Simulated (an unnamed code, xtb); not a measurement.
# Isomers of C7H7ClF+ in order of energy

6 gas-phase structures of C7H7ClF+, from a drawn sample of its isomers (lower ones may exist). Each was relaxed with GFN2-xTB; where two conformers were screened, the lower at r2SCAN-D4/def2-SVP//GFN2-xTB is listed:

A. `F[C@H](Cl)C1=CC[CH+]C=C1`, a singlet
B. `CC1=C(Cl)[CH+]CC(F)=C1`, a singlet
C. `FC1=C[CH+]CC=C1CCl`, a singlet
D. `C=CC1=C[C+](Cl)C[C@@H]1F`, a singlet
E. `F[C@H](Cl)C1=CC=C[CH+]C1`, a singlet
F. `F[C@@H](Cl)[C@H]1C=CC=C[CH+]1`, a singlet

Q: Estimate their order in r2SCAN-D4/def2-SVP//GFN2-xTB energy at these geometries, lowest first.

A: Calculated order at r2SCAN-D4/def2-SVP//GFN2-xTB: B (0.0), C (4.0), E (9.4), A (12.2), D (15.2), F (15.4) kcal/mol. Less than 1 kcal/mol parts D and F, so the order within that pair means little.

Energies above the lowest of each column, in kcal/mol; the last columns are at r2SCAN-D4/def2-SVP geometries (a dash: not run or not comparable):

| structure | GFN2-xTB | HF/STO-3G | r2SCAN-D4/def2-SVP//GFN2-xTB | r2SCAN-D4/def2-SVP | CCSD(T)/def2-SVP + ΔMP2/def2-TZVPP |
| --- | --- | --- | --- | --- | --- |
| B | 0.0 | 0.0 | 0.0 | 0.0 | 0.0 |
| C | 11.5 | 1.6 | 4.0 | 5.5 | 3.3 |
| E | 13.5 | 13.6 | 9.4 | 10.7 | 8.0 |
| A | 16.6 | 14.4 | 12.2 | 13.3 | – |
| D | 16.3 | 23.8 | 15.2 | 16.3 | – |
| F | 23.0 | 17.5 | 15.4 | 16.8 | – |

Every level run on B puts it lowest or level with the lowest. Flexible structures stand in one conformer each, not always the lowest. Frequencies (GFN2-xTB) were run for B, C, E alone. ΔMP2 is the change of the MP2 energy from the smaller to the larger basis.

Over these structures GFN2-xTB departs from r2SCAN-D4/def2-SVP//GFN2-xTB by 2.4 kcal/mol on average once a common shift is removed. The r2SCAN-D4/def2-SVP//GFN2-xTB energy: about 2.6 s on a shared host (unnamed code, xtb 6.7.1).

Hardware used for the timed runs behind this: 4 threads of Arm Neoverse V1. The machines were shared, and the unnamed code was a development build.
